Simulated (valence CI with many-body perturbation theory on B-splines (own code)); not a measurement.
**Bk LVIII: magnetic and hyperfine properties of the levels**

Level of theory: configuration interaction combined with many-body perturbation theory (CI+MBPT): four valence electrons over a frozen Dirac-Fock core [Kr], radial functions for each j: 7 s, 7 p, 8 d, 6 f, 4 g, 1 h, with the one-electron correlation potential Σ1 (screened to all orders), the two-electron term Σ2, the three-electron term Σ3, Breit, model QED; selected single and double excitations, second order for the rest, scaled by the run's own slope (own B-spline code, finite nucleus).

No measured spectrum was set against this ion. As an estimate, large intervals hold to a few tenths of a per cent, small ones and those within an open d or f shell to about a per cent. Excitations out of the core, of the other parity, are not computed and may begin above about 200 eV (a cautious bound); beyond it only levels of the ground parity were kept, without lifetimes.

A/g_I is the dipole constant over the nuclear g factor μ/I (μ in nuclear magnetons, uniformly magnetised nucleus), B/Q the quadrupole constant per barn. Both hold the static response of the core; the bare values leave it out. Large factors of s and p1/2 electrons are usually good to 5 to 10 %; those of open d and f shells near neutrality can be off by tens of per cent, and small factors of p3/2, d and f electrons come from cancelling terms and can be off by a factor of two or in sign, in half-filled shells by more. B is blank for J = 1/2, where it vanishes, and for nearly pure S terms. Energies count from the lowest level. Levels with J = 0 are left out.

Levels are named by their leading jj configuration (3d3/2^4 stands for four electrons in 3d with j = 3/2), which in mixed levels can hold well under half, so a name can repeat and another be missing. Letters in brackets count levels of one name in rising energy.

```
                    Level  E (eV)      g  A/g_I (MHz)  A/g_I bare  B/Q (MHz/b)  B/Q bare
      (4d3/2^3 4d5/2) J=1   71.13  1.493       -10700       -7740        13800     13200
      (4d3/2^3 4d5/2) J=4   78.41  1.051        49800       49900          779      67.1
      (4d3/2^3 4d5/2) J=2   80.42  1.171        33600       34500        59000     57200
      (4d3/2^3 4d5/2) J=3   82.07  1.091        45000       45400        46900     45200
(4d3/2^2 4d5/2^2) J=2 [a]  147.01  1.343         5920        7830        26500     25600
(4d3/2^2 4d5/2^2) J=4 [a]  149.42  1.132        39000       39600       -23700    -23400
(4d3/2^2 4d5/2^2) J=3 [a]  150.23  1.194        29200       30200         8800      8440
    (4d3/2^2 4d5/2^2) J=5  152.59  1.082        44300       44600        41500     39900
    (4d3/2^2 4d5/2^2) J=6  154.67  1.064        47700       47900        53700     51600
    (4d3/2^2 4d5/2^2) J=1  155.49  1.026        55400       55300        10100      9720
(4d3/2^2 4d5/2^2) J=3 [b]  156.82  1.040        52400       52500         7890      7610
(4d3/2^2 4d5/2^2) J=4 [b]  157.79  1.032        51100       51100        -8230     -7680
(4d3/2^2 4d5/2^2) J=2 [b]  158.60  1.064        47300       47500        27900     26900
(4d3/2^2 4d5/2^2) J=2 [c]  165.75  0.957        63700       63200        -9010     -8850
(4d3/2^2 4d5/2^2) J=4 [c]  168.58  1.168        33800       34700        78700     76000
(4d3/2^2 4d5/2^2) J=2 [d]  176.15  1.080        47000       47300       -37500    -36100
  (4d3/2 4d5/2^3) J=4 [a]  225.62  1.182        30400       31300       -52100    -50600
  (4d3/2 4d5/2^3) J=3 [a]  226.11  1.234        20700       21900         7190      7210
  (4d3/2 4d5/2^3) J=1 [a]  229.00  1.072        39700       39800        19000     18200
      (4d3/2 4d5/2^3) J=5  230.32  1.134        37900       38500       -32600    -31700
      (4d3/2 4d5/2^3) J=6  230.83  1.086        43600       43900        65700     63900
  (4d3/2 4d5/2^3) J=2 [a]  234.60  1.051        50500       50600        38400     36800
  (4d3/2 4d5/2^3) J=3 [b]  235.76  1.083        44300       44600         9010      9130
  (4d3/2 4d5/2^3) J=1 [b]  243.88  1.377         7780       10000       -35800    -34500
  (4d3/2 4d5/2^3) J=3 [c]  244.17  1.055        48200       48300        66500     64000
  (4d3/2 4d5/2^3) J=4 [b]  244.55  1.051        48600       48700        63400     61600
  (4d3/2 4d5/2^3) J=2 [b]  246.12  1.116        40400       40900       -87700    -84700
            (4d5/2^4) J=4  307.81  1.174        30400       31200       -55100    -53000
            (4d5/2^4) J=2  312.89  1.150        31200       31800        41100     39500
```

The calculation behind this took 68 s of wall time on one thread of Intel Xeon at 2.3 GHz. The host was shared with other jobs, which can slow a run.
